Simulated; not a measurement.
`BO[SiH](C)Br` + `[OH][Ga]([Br])[O][SiH3]` → `C[O][Ga]([Br])[O][SiH3]` + `BO[SiH2]Br`  (substitution at a C–Si bond)

Computed with an electronic-structure code on PBE0-D4/def2-TZVP structures; ΔE is electronic, products minus reactants. CBS: MP2 limit from def2 TZ/QZ plus the TZ coupled-cluster correction, frozen cores. DFT in def2-TZVPP. B3LYP here is the variant with VWN-RPA as its local correlation; programs differ in this. For Br, Ga outer-core shells are correlated without core-valence functions, which leaves a few kJ/mol of doubt a bond. Scalar relativity is left out up to krypton. Each species was taken in one conformer, which may not be the lowest.

```json
{"level": "PBE-D4", "ΔE (kJ/mol)": "117.1", "difference from CCSD(T)/CBS": "-1.9"}
{"level": "r2SCAN-D4", "ΔE (kJ/mol)": "120.3", "difference from CCSD(T)/CBS": "1.3"}
{"level": "PBE0-D4", "ΔE (kJ/mol)": "119.0", "difference from CCSD(T)/CBS": "0.0"}
{"level": "ωB97X-V", "ΔE (kJ/mol)": "113.3", "difference from CCSD(T)/CBS": "-5.7"}
{"level": "B2PLYP", "ΔE (kJ/mol)": "113.4", "difference from CCSD(T)/CBS": "-5.6"}
{"level": "PBE", "ΔE (kJ/mol)": "115.6", "difference from CCSD(T)/CBS": "-3.4"}
{"level": "r2SCAN", "ΔE (kJ/mol)": "120.1", "difference from CCSD(T)/CBS": "1.1"}
{"level": "PBE0", "ΔE (kJ/mol)": "117.8", "difference from CCSD(T)/CBS": "-1.2"}
{"level": "B3LYP", "ΔE (kJ/mol)": "109.4", "difference from CCSD(T)/CBS": "-9.6"}
{"level": "HF/def2-TZVPP", "ΔE (kJ/mol)": "101.8", "difference from CCSD(T)/CBS": "-17.2"}
{"level": "SCS-MP2/def2-TZVPP", "ΔE (kJ/mol)": "113.4", "difference from CCSD(T)/CBS": "-5.6"}
{"level": "CCSD/def2-TZVPP", "ΔE (kJ/mol)": "113.7", "difference from CCSD(T)/CBS": "-5.3"}
{"level": "HF/def2-QZVPP", "ΔE (kJ/mol)": "101.4", "difference from CCSD(T)/CBS": "-17.6"}
{"level": "SCS-MP2/def2-QZVPP", "ΔE (kJ/mol)": "116.0", "difference from CCSD(T)/CBS": "-3.0"}
{"level": "MP2/CBS(def2)", "ΔE (kJ/mol)": "126.8", "difference from CCSD(T)/CBS": "7.8"}
{"level": "CCSD/CBS(def2)", "ΔE (kJ/mol)": "118.1", "difference from CCSD(T)/CBS": "-0.9"}
{"level": "CCSD(T)/CBS", "ΔE (kJ/mol)": "119.0", "difference from CCSD(T)/CBS": "0"}
```

Largest T1 diagnostic among the species: 0.012.

In def2-TZVPP, CCSD(T) changes the Hartree–Fock value by +12.8 kJ/mol (the triples alone add +0.9 kJ/mol) and MP2 changes it by +20.6 kJ/mol.

CCSD(T)/CBS has its own doubt, a few kJ/mol and more with outer-core shells, so smaller differences from it don't rank the levels.

Wall-clock times of runs on species here (8 to 12 atoms): PBE-D4/def2-TZVPP single point (4 runs), 1.9 to 4.4 s each on 2 to 4 threads, plus one NVIDIA H100 GPU for one of the runs; r2SCAN-D4/def2-TZVPP single point (4 runs), 3.7 to 8 s each on 2 to 4 threads, plus one NVIDIA H100 GPU for one of the runs; PBE0-D4/def2-TZVP relaxation (4 runs), 17 to 35 s each on 2 to 4 threads, plus one NVIDIA H100 GPU for 2 of the runs; PBE0-D4/def2-TZVP vibrational analysis (2 runs), 56 to 89 s each on 2 to 4 threads, plus one NVIDIA H100 GPU for one of the runs. They ran on various AMD EPYC, Arm Neoverse and Intel Xeon processors (where recorded). Some hosts and some GPUs were shared with other jobs. The program was a development build.
